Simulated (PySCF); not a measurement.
A species of formula C2H8BNO has this rotational fingerprint, computed with PBE0-D3(BJ)/def2-SVP geometry optimisation, gas phase in PySCF:

| Quantity | Value |
| --- | --- |
| Rotational constants | A = 7629, B = 3662, C = 2554 MHz |
| Dipole components | \|μa\| = 0.25 D, \|μb\| = 0.67 D, \|μc\| = 0.00 D |
| Inertial defect | -6.34 u·Å² |
| κ | -0.56 |

Task: Which structure is it? (One computed conformer of each.)
A. `[NH3+][B@H-]1CCO1`
B. `[CH2:1]=[CH:2][O:3][BH2-:4][NH3+:5]` with C1–C2–O3–B4 -157°, C2–O3–B4–N5 87°
C. `[CH3:1][NH:2][B:3]([CH3:4])[OH:5]` with C1–N2–B3–C4 0°, N2–B3–O5–H 180°
D. `[CH2:1]=[CH:2][B@@H-:3]([NH3+:4])[OH:5]` with C1–C2–B3–N4 -2°, C2–B3–O5–H -12°
E. `[BH2-:1]1[CH2:2][O:3][CH2:4][NH2+:5]1` with N5–B1–C2–O3 -7°, B1–C2–O3–C4 34°, C2–O3–C4–N5 -48°, O3–C4–N5–B1 40°

Result: C. It is CNB(C)O, an asymmetric top, point group Cs. The candidates at the same level (rigid rotor, commonest isotopes):

```csv
SMILES,A (MHz),B (MHz),C (MHz),μa (D),μb (D),μc (D),Δ (u·Å²),point group,rotor
[BH2-]1COC[NH2+]1,6959,6648,3884,2.56,3.64,0.02,-18.51,C1,asymmetric top
C=CO[BH2-][NH3+],12053,2689,2453,3.66,4.51,0.38,-23.89,C1,near-prolate asymmetric top
[NH3+][B@H-]1CCO1,8919,4290,3503,4.44,1.31,2.64,-30.19,C1,asymmetric top
C=C[B@@H-]([NH3+])O,6965,3718,2725,0.32,4.01,2.00,-23.00,C1,asymmetric top
CNB(C)O,7629,3662,2554,0.25,0.67,0.00,-6.34,Cs,asymmetric top
```

`[NH3+][B@H-]1CCO1` has C 37 % too high; `[BH2-]1COC[NH2+]1` has B 82 % too high; `C=C[B@@H-]([NH3+])O` has A 9 % too low; `C=CO[BH2-][NH3+]` has A 58 % too high. In the right answer the mirror of this Cs structure is the ab plane, so μc vanishes by symmetry (the 0.01 D computed is a residue). No structure here is proved a minimum.

Timing: 5 timed runs behind this (PBE0-D3(BJ)/def2-SVP geometry optimisation; inputs of 13 atoms) took 21 to 43 s of wall time each (median 34 s), on one thread of various Arm Neoverse and Intel Xeon processors. The hosts were shared with other jobs.
